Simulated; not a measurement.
Consider the redistribution: `C[BH][GeH2][F]` + `[CH3][Al]([F])[F]` → `C[BH][GeH2][CH3]` + `[F][Al]([F])[F]`.

Gas-phase electronic energies from the program, PBE0-D4/def2-TZVP geometries. CCSD(T)/CBS adds triple-zeta CCSD(T) − MP2 to the extrapolated MP2 energy (def2 sets, frozen cores). This one scheme is used for every species. Functionals use def2-TZVPP. B3LYP here is the variant with VWN-RPA as its local correlation; programs differ in this. For Ge outer-core shells are correlated without core-valence functions, which leaves a few kJ/mol of doubt a bond. Scalar relativity is left out up to krypton. One conformer a species, not always the lowest.

**Question.** Is it downhill or uphill in electronic energy at CCSD(T)/CBS, and by how much? (Estimate.)

**Answer.** The program gave: Downhill: ΔE = -23.0 kcal/mol.

**Question.** What do these levels give: B3LYP-D4, PBE0, HF/def2-TZVPP, MP2/def2-QZVPP, SCS-MP2/def2-QZVPP, MP2/CBS(def2)? (Estimate.)

**Answer.** Computed: B3LYP-D4 -19.3, PBE0 -19.3, HF/def2-TZVPP -19.7, MP2/def2-QZVPP -24.2, SCS-MP2/def2-QZVPP -23.0, MP2/CBS(def2) -24.2 kcal/mol.

Largest T1 diagnostic among the species: 0.013.

From PBE to PBE0 (25 % exact exchange), in def2-TZVPP and without D4, ΔE moves by −1.2 kcal/mol. In def2-TZVPP, CCSD(T) changes the Hartree–Fock value by −3.1 kcal/mol (the triples alone add −0.0 kcal/mol) and MP2 changes it by −4.4 kcal/mol.

Wall times of runs on species here (4 to 13 atoms): PBE0-D4/def2-TZVPP single point (4 runs), 0.35 to 3.6 s each on 2 to 4 threads; MP2/def2-QZVPP single point (3 runs), 9 to 35 s each on 2 to 4 threads; CCSD(T)/def2-QZVPP single point, 22 s on 4 threads; CCSD(T)/def2-TZVPP single point (4 runs), 2.7 s to 4.6 min each on 2 to 4 threads. They ran on AMD EPYC 9R45 or Arm Neoverse V1 (where recorded). Some hosts were shared, and the program was a development build.
